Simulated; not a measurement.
Results of a calculation; reference values are marked as such.
How relativity changes the ionisation of the californium ion Cf3+ ([Rn] 5f9) to Cf4+ ([Rn] 5f8). Spin-unpolarised spherical Kohn-Sham, PBEsol, point nucleus unless stated (finite: rms radius 5.8435 fm), a radial shooting solver on a logarithmic mesh with Libxc functionals. A level marked "c x" has the speed of light scaled by that factor and shares open shells by 2j + 1; other Dirac levels either fill j = l - 1/2 first or share by 2j + 1.

| level | E(Cf3+) (hartree) | E(Cf4+) (hartree) | IE (eV) | HOMO | <r> HOMO (bohr) |
|---|---|---|---|---|---|
| non-rel. | -29814.6612 | -29812.8573 | 49.088 | 5f | 1.043 |
| scalar-rel. | -32936.3826 | -32934.8811 | 40.859 | 5f | 1.124 |
| scalar-rel., finite nucleus | -32903.6310 | -32902.1288 | 40.876 | 5f | 1.123 |
| Dirac, 2j+1 shares | -33099.7064 | -33098.2196 | 40.458 | 5f7/2 | 1.143 |
| Dirac, low j first | -33099.8430 | -33098.3942 | 39.426 | 5f7/2 | 1.146 |
| Dirac, 2j+1 shares, finite nucleus | -33066.1308 | -33064.6432 | 40.478 | 5f7/2 | 1.143 |
| Dirac, c x 1.5 | -31027.6941 | -31026.0309 | 45.260 | 5f7/2 | 1.081 |
| Dirac, c x 5 | -29912.9965 | -29911.2052 | 48.745 | 5f7/2 | 1.046 |
| Dirac, c x 10 | -29839.0722 | -29837.2714 | 49.002 | 5f7/2 | 1.044 |

NIST Atomic Spectra Database: 37.7 eV (semi-empirical). The relativistic part of the total energy of Cf3+ is -3251 hartree (Dirac, 2j+1 shares, finite nucleus), 11 % of the non-relativistic value. Spin polarisation and multiplet splitting of open shells are left out at every level.

Beside tabulated values, note that relativity, absent from the non-relativistic runs, is large for the heavy elements, and spin-unpolarised runs miss the spin-polarisation part of the exchange energy of open shells, and scalar-relativistic runs lack spin-orbit coupling.

Time and hardware: 18 timed runs behind this needed 0.16 to 0.26 s of wall time each (median 0.24 s), on one thread (processor not recorded).
